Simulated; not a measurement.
Mulliken charges of CH₃ClOSSi, SMILES `S[Si@H]1O[C@@H]1Cl` from ωB97M-V/def2-TZVPP (PBE0-D4/def2-TZVP geometry).

```json
{"atom": "S1", "x (Å)": "-1.039", "y (Å)": "-0.713", "z (Å)": "1.953", "charge (e)": "-0.193"}
{"atom": "Si2", "x (Å)": "-0.086", "y (Å)": "0.308", "z (Å)": "0.375", "charge (e)": "0.448"}
{"atom": "O3", "x (Å)": "1.426", "y (Å)": "-0.239", "z (Å)": "-0.042", "charge (e)": "-0.355"}
{"atom": "C4", "x (Å)": "0.508", "y (Å)": "-0.478", "z (Å)": "-1.139", "charge (e)": "-0.060"}
{"atom": "Cl5", "x (Å)": "0.877", "y (Å)": "0.440", "z (Å)": "-2.596", "charge (e)": "-0.103"}
{"atom": "H6", "x (Å)": "-1.697", "y (Å)": "0.391", "z (Å)": "2.346", "charge (e)": "0.129"}
{"atom": "H7", "x (Å)": "-0.313", "y (Å)": "1.764", "z (Å)": "0.441", "charge (e)": "-0.004"}
{"atom": "H8", "x (Å)": "0.416", "y (Å)": "-1.529", "z (Å)": "-1.393", "charge (e)": "0.138"}
```

Problem. By hand: the dipole of these point charges (1 e Å = 4.8032 D).

Solution. Σ q r = (-0.625, 0.176, 0.250) e Å, of length 0.696 e Å = 3.34 D.

Problem. How does the dipole of the full density compare? (Estimate.)

Solution. Computed: (-0.512, 0.099, 0.371) e Å, 3.07 D; the point charges give 1.09 times that, at 15° from its direction.

Point charges leave out the atoms' own dipoles, such as those of lone pairs, and Mulliken's split depends on the basis, so the close match here is no proof of good charges.

Wall-clock times of runs on this molecule (8 atoms): PBE0-D4/def2-TZVPP single point, 2.9 s; B97M-V/def2-TZVPP single point, 9 s; wB97M-V/def2-TZVPP single point, 10 s; PBE0-D4/def2-TZVP relaxation, 42 s; PBE0-D4/def2-TZVP vibrational analysis, 1.8 min. They ran on 4 threads of Arm Neoverse V2. The hosts were shared, so the times are rough. The program was a development build.
